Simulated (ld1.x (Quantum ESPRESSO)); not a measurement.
# Pseudopotential generation for tungsten: RRKJ, PBE, fully relativistic.

The input file (ld1.x (Quantum ESPRESSO) 7.5):

```
&input
   title='W', zed=74., rel=2, dft='PBE', iswitch=3,
   config='[Xe] 4f14 5d4 6s1.5 6p0', rel_dist='average',
   nld=5, rlderiv=1.95, eminld=-8.0, emaxld=5.0, deld=0.04
 /
 &inputp
   pseudotype=2, tm=.false., rho0=0.001, lloc=0,
   nlcc=.false.,
   file_pseudopw='W.UPF', file_wfcaegen='ae.wfc', file_wfcncgen='nc.wfc', file_beta='beta', file_chi='chi'
 /
3
5P  2  1   6.00   0.00  1.80  1.80  0.0
5D  3  2   4.00   0.00  1.50  1.50  0.0
5S  1  0   2.00   0.00  0.40  0.40  0.0
 &test
   configts(1)='5s2 5p6 5d4 6s1.5 6p0'
 /
```

Command:

```bash
ld1.x < W.in > W.out
```

The program printed (shortened: banner, matrices, multipoles, cross overlaps and the repeated all-electron block are left out):

```
[... start of the log left out ...]

      Wfc   5P  rcut= 1.815  Estimated cut-off energy=       55.47 Ry
      This function has    0 nodes for 0 < r <    1.815

      Wfc   5D  rcut= 1.486  Estimated cut-off energy=      104.07 Ry
      This function has    0 nodes for 0 < r <    1.486

      Wfc   5D  rcut= 1.486  Estimated cut-off energy=      103.88 Ry
      This function has    0 nodes for 0 < r <    1.486

       Warning: n=1, l=0 expected 0 nodes, found 1
       Setting wfc to zero for this iteration
       (This warning will only be printed once per wavefunction)

       Warning: n=2, l=0 expected 1 nodes, found 2
       Setting wfc to zero for this iteration
       (This warning will only be printed once per wavefunction)

     ------------------- End of pseudopotential generation -------------------

     Computing logarithmic derivative in   1.94392

       Warning: n=2, l=1 expected 0 nodes, found 1
       Setting wfc to zero for this iteration
       (This warning will only be printed once per wavefunction)

       Warning: n=3, l=2 expected 0 nodes, found 1
       Setting wfc to zero for this iteration
       (This warning will only be printed once per wavefunction)

 %%%%%%%%%%%%%%%%%%%%%%%%%%%%%%%%%%%%%%%%%%%%%%%%%%%%%%%%%%%%%%%%%%%%%%%%%%%%%%
     Error in routine run_pseudo (1):
     Errors in PS-KS equation
 %%%%%%%%%%%%%%%%%%%%%%%%%%%%%%%%%%%%%%%%%%%%%%%%%%%%%%%%%%%%%%%%%%%%%%%%%%%%%%

     stopping ...
```

The run stopped because the pseudo-atom solver did not find the valence states with the expected number of nodes, which is the usual sign of a ghost state.

The run took about 0.56 s on one core of a shared server CPU.
